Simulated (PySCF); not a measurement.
In(H)2(Me)(OH2) (CH₇InO), SMILES O.[CH3][InH2] (of its parts, which are bonded in the computed structure), neutral, multiplicity 1.

The structure is a stationary point at PBE-D3(BJ)/def2-SVP. The def2 effective core potentials stand for the cores of In; spin–orbit coupling is left out.

All values below come from TDA-LC-ωPBE/def2-SVPD (PySCF 2.14.0).

Vertical excitations.  State labels are in the subgroup Cs.

| state | symmetry | energy (eV) | λ (nm) | f | main pairs |
|---|---|---|---|---|---|
| S1 | A' | 6.03 | 206 | 0.020 | HOMO→LUMO 57 %, HOMO→LUMO+1 29 % |
| S2 | A" | 6.15 | 202 | 0.011 | HOMO−1→LUMO 65 %, HOMO−1→LUMO+1 25 % |
| S3 | A' | 7.28 | 170 | 0.040 | HOMO→LUMO+1 55 %, HOMO→LUMO 24 %, HOMO→LUMO+2 13 % |
| S4 | A" | 7.51 | 165 | 0.184 | HOMO−1→LUMO+1 57 %, HOMO−1→LUMO 22 % |
| S5 | A" | 7.82 | 159 | 0.020 | HOMO−1→LUMO+2 70 %, HOMO→LUMO+5 11 % |
| S6 | A' | 7.92 | 156 | 0.649 | HOMO→LUMO+2 51 %, HOMO→LUMO+6 18 % |
| S7 | A' | 8.12 | 153 | 0.032 | HOMO→LUMO+3 73 % |
| S8 | A" | 8.37 | 148 | 0.192 | HOMO−1→LUMO+3 59 %, HOMO→LUMO+5 11 % |
| S9 | A' | 8.59 | 144 | 0.239 | HOMO−2→LUMO 63 %, HOMO−5→LUMO 12 % |
| S10 | A" | 8.72 | 142 | 0.143 | HOMO→LUMO+4 73 % |
| T1 | A" | 5.60 | 222 | 0 | HOMO−1→LUMO 54 %, HOMO−1→LUMO+1 26 % |
| T2 | A' | 5.61 | 221 | 0 | HOMO→LUMO 49 %, HOMO→LUMO+1 30 % |
| T3 | A' | 6.43 | 193 | 0 | HOMO→LUMO+2 40 %, HOMO→LUMO+3 16 %, HOMO→LUMO+6 11 %, HOMO→LUMO+10 8 % |
| T4 | A" | 6.61 | 188 | 0 | HOMO−1→LUMO+3 48 %, HOMO−1→LUMO+10 11 %, HOMO−1→LUMO+6 10 %, HOMO−1→LUMO+12 8 % |
Triplets are in the Tamm–Dancoff approximation.
